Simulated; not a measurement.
Reaction (formal exchange of groups at a C–C bond): `FC(F)(F)CC(Cl)Cl` + `F[SiH2]Cl` → `F[SiH](Cl)C(F)(F)F` + `CC(Cl)Cl`

Program: an electronic-structure code. Geometries: PBE0-D4/def2-TZVP. ΔE: electronic, gas phase. CCSD(T)/CBS is the MP2 limit (def2-TZVPP, def2-QZVPP) plus CCSD(T) − MP2 in def2-TZVPP, frozen cores. This one scheme is used for every species. Functionals use def2-TZVPP. One conformer a species, not always the lowest.

`FC(F)(F)CC(Cl)Cl`:

```xyz
11

F    -0.696   -0.277    2.316
C    -0.426    0.394    1.189
F    -1.574    0.943    0.764
F     0.399    1.390    1.509
C     0.145   -0.556    0.158
C     0.231    0.009   -1.244
Cl    0.567   -1.315   -2.377
Cl    1.462    1.270   -1.390
H    -0.523   -1.419    0.134
H     1.125   -0.891    0.497
H    -0.710    0.453   -1.557
```

`F[SiH2]Cl`:

Cartesian coordinates in Å:
```
F -1.048 -0.425 1.121
Si -0.068 -0.063 -0.077
Cl 1.441 1.101 0.637
H -0.829 0.705 -1.080
H 0.504 -1.318 -0.601
```

`F[SiH](Cl)C(F)(F)F`:

```xyz
8

F     1.824    0.903   -0.403
Si    0.534    0.070   -0.782
Cl   -0.598    1.103   -2.096
C    -0.480   -0.155    0.842
F     0.246   -0.808    1.766
F    -0.862    1.008    1.381
F    -1.587   -0.881    0.619
H     0.923   -1.240   -1.327
```

`CC(Cl)Cl`:

Cartesian coordinates in Å:
```
C 0.563 -0.553 -0.244
C -0.479 0.380 0.308
Cl -1.882 0.475 -0.778
Cl 0.203 1.999 0.581
H 0.926 -0.190 -1.207
H 1.403 -0.617 0.450
H 0.132 -1.546 -0.379
H -0.865 0.051 1.269
```

```csv
species,PBE energy (Eh)
`FC(F)(F)CC(Cl)Cl`,-1335.47263
`F[SiH2]Cl`,-850.47887
`F[SiH](Cl)C(F)(F)F`,-1187.35770
`CC(Cl)Cl`,-998.59568
```

(1) Work out ΔE.

Largest T1 diagnostic among the species: 0.012.

## Answers

(1) ΔE = (-1187.35770) + (-998.59568) − (-1335.47263) − (-850.47887) = -0.00188 Eh = -4.9 kJ/mol. CCSD(T)/CBS gives +7.4 kJ/mol.

From r2SCAN to r2SCAN0 (25 % exact exchange), in def2-TZVPP and without D4, ΔE moves by +5.6 kJ/mol. At CCSD(T), def2-SVP lies +18.8 kJ/mol from the extrapolated value and def2-TZVPP +3.9 kJ/mol. Leaving LDA and LC-ωPBE aside and taking each functional with its dispersion term where it has one, the values, not all of them listed here, spread over 18.9 kJ/mol, from BLYP-D4 to PBE-QIDH. LDA lies +12.5 kJ/mol from PBE without D4.

Wall-clock times of runs on species here (5 to 11 atoms): BLYP-D4/def2-TZVPP single point (4 runs), 1.4 to 5.5 s each on 2 to 4 threads, plus one NVIDIA H100 GPU for one of the runs; CCSD(T)/def2-SVP single point (4 runs), 1.2 to 11 s each on 2 to 4 threads, plus one NVIDIA H100 GPU for one of the runs; MP2/def2-QZVPP single point (3 runs), 11 to 21 s each on 2 to 4 threads, plus one NVIDIA H100 GPU for one of the runs; PBE0-D4/def2-TZVP vibrational analysis (4 runs), 21 s to 2.7 min each on 2 to 4 threads, plus one NVIDIA H100 GPU for one of the runs. They ran on AMD EPYC 7R13 or Arm Neoverse V2 (where recorded). Some hosts and some GPUs were shared with other jobs. The program was a development build.
